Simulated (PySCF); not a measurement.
Isomers of C10H26N2Si, from PBE0-D3(BJ)/def2-SVP geometry optimisation, gas phase (PySCF). One conformer each, no zero-point energy, no frequencies.

**Question.** Which is lowest in electronic energy at this level?
A. SiEt2(NHiPr)2 (`CC[Si](CC)(NC(C)C)NC(C)C`): A = 652.4, B = 551.7, C = 432.7 MHz, dipole 0.93 D
B. SiMe2(NHtBu)2 (`CC(C)(C)N[Si](C)(C)NC(C)(C)C`): A = 998.5, B = 417.6, C = 374.6 MHz, dipole 0.32 D
C. `CCN(CC)[Si](C)(C)N(CC)CC` (SiMe2(NEt2)2): A = 750.9, B = 533.1, C = 455.7 MHz, dipole 0.08 D

**Answer.** B. That is `CC(N[Si](NC(C)(C)C)(C)C)(C)C` (SiMe2(NHtBu)2), 8.4 kcal/mol below the next.

| SMILES | mapped SMILES | E (Eh) | relative (kcal/mol) | relative (kJ/mol) | dipole (D) |
| --- | --- | --- | --- | --- | --- |
| CC(C)(C)N[Si](C)(C)NC(C)(C)C | – | -794.65181 | 0.0 | 0.0 | 0.32 |
| CC[Si](CC)(NC(C)C)NC(C)C | – | -794.63837 | 8.4 | 35.3 | 0.93 |
| CCN(CC)[Si](C)(C)N(CC)CC | – | -794.63079 | 13.2 | 55.2 | 0.08 |

Cost: 3 timed runs behind this (PBE0-D3(BJ)/def2-SVP geometry optimisation; inputs of 39 atoms) needed 5.7 to 15 min of wall time each, on 2 threads of various AMD EPYC and Intel Xeon processors. The hosts were shared with other jobs, which can slow a run.
